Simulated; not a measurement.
Isolated molecules relaxed with PBE0-D4/def2-TZVP; ΔE leaves out vibrations. CCSD(T)/CBS adds triple-zeta CCSD(T) − MP2 to the extrapolated MP2 energy (def2 sets, frozen cores). DFT in def2-TZVPP. B3LYP here is the variant with VWN-RPA as its local correlation; programs differ in this. For Ge outer-core shells are correlated without core-valence functions, which leaves a few kJ/mol of doubt a bond. Scalar relativity is left out up to krypton. Each species was taken in one conformer, which may not be the lowest.

Reaction (substitution at a C–C bond): `CC(C)(C)C[Si](F)(F)F` + `[CH3][GeH]([NH2])[F]` → `[CH3][GeH]([F])[NH]C(C)(C)C` + `C[Si](F)(F)F`

`CC(C)(C)C[Si](F)(F)F`:

Cartesian coordinates in Å:
```
C -0.944 -1.012 -0.862
C -0.232 0.263 -0.418
C -1.089 1.469 -0.796
C 1.117 0.370 -1.124
C -0.045 0.275 1.111
Si 0.948 -1.032 1.938
F 0.381 -2.493 1.725
F 0.958 -0.775 3.498
F 2.460 -1.068 1.477
H -1.907 -1.124 -0.355
H -0.352 -1.906 -0.653
H -1.135 -0.984 -1.937
H -0.607 2.404 -0.498
H -1.252 1.504 -1.876
H -2.068 1.425 -0.310
H 1.754 -0.494 -0.923
H 1.659 1.266 -0.808
H 0.973 0.431 -2.206
H 0.409 1.227 1.417
H -1.028 0.253 1.600
```

`[CH3][GeH]([NH2])[F]`:

```xyz
10

C    -1.300   -0.238    0.669
Ge    0.122    0.542   -0.380
N     1.702   -0.274   -0.007
F    -0.334    0.276   -2.056
H    -2.253    0.219    0.402
H    -1.360   -1.309    0.468
H    -1.113   -0.086    1.732
H     0.322    2.059   -0.268
H     2.511    0.094   -0.488
H     1.704   -1.281   -0.072
```

`[CH3][GeH]([F])[NH]C(C)(C)C`:

Cartesian coordinates in Å:
```
C 1.718 -2.129 2.059
Ge 1.102 -0.389 1.481
F -0.043 0.162 2.702
N 0.278 -0.563 -0.125
C -0.520 0.466 -0.797
C -1.944 0.499 -0.241
C 0.137 1.823 -0.594
C -0.554 0.132 -2.285
H 0.880 -2.826 2.097
H 2.473 -2.515 1.373
H 2.152 -2.054 3.057
H 2.157 0.724 1.457
H -0.125 -1.481 -0.260
H -1.931 0.718 0.828
H -2.433 -0.470 -0.384
H -2.549 1.256 -0.747
H -0.407 2.589 -1.151
H 1.172 1.813 -0.946
H 0.129 2.118 0.459
H -1.151 0.861 -2.837
H 0.458 0.122 -2.697
H -0.997 -0.855 -2.449
```

`C[Si](F)(F)F`:

Cartesian coordinates in Å:
```
C -0.080 0.722 -0.673
Si 0.068 -0.611 0.569
F 0.898 -1.835 0.018
F 0.793 -0.111 1.880
F -1.345 -1.166 1.003
H 0.907 1.092 -0.956
H -0.582 0.354 -1.570
H -0.659 1.556 -0.271
```

```tsv
level	ΔE (kcal/mol)	difference from CCSD(T)/CBS
PBE-D4	2.2	0.3
BHLYP-D4	2.0	0.1
r2SCAN	2.0	0.1
PBE0	2.4	0.5
B3LYP	1.7	-0.2
r2SCANh	2.1	0.2
r2SCAN0	2.2	0.3
CAM-B3LYP	1.7	-0.2
LC-ωPBE	2.2	0.3
CCSD(T)/def2-TZVPP	1.8	-0.1
CCSD(T)/CBS	1.9	0
```

Largest T1 diagnostic among the species: 0.011.

At CCSD(T), def2-SVP lies −0.7 kcal/mol from the extrapolated value and def2-TZVPP −0.1 kcal/mol. Leaving LDA and LC-ωPBE aside and taking each functional with its dispersion term where it has one, the values, not all of them listed here, spread over 0.8 kcal/mol, from BLYP-D4 to PBE0-D4.

CCSD(T)/CBS has its own doubt, a few kJ/mol and more with outer-core shells, so smaller differences from it don't rank the levels.

Wall times of runs on species here (8 to 22 atoms): BLYP-D4/def2-TZVPP single point (4 runs), 1.4 to 2.7 s each on 2 to 6 threads, plus one NVIDIA H100 GPU for 2 of the runs; PBE0-D4/def2-TZVPP single point (4 runs), 1.9 to 2.7 s each on 2 to 6 threads, plus one NVIDIA H100 GPU for 2 of the runs; LC-wPBE/def2-TZVPP single point (3 runs), 2.3 to 4.8 s each on 4 to 6 threads, plus one NVIDIA H100 GPU for 2 of the runs; CCSD(T)/def2-SVP single point (4 runs), 2.7 to 6.5 s each on 2 to 6 threads, plus one NVIDIA H100 GPU for 2 of the runs; PBE0-D4/def2-TZVP relaxation (4 runs), 15 to 20 s each on 2 to 6 threads, plus one NVIDIA H100 GPU for 2 of the runs; PBE0-D4/def2-TZVP vibrational analysis (2 runs), 71 s to 1.8 min each on 2 to 4 threads. They ran on AMD EPYC 7R13 or Arm Neoverse V1 (where recorded). Some hosts and some GPUs were shared, so the times are rough. The program was a development build.
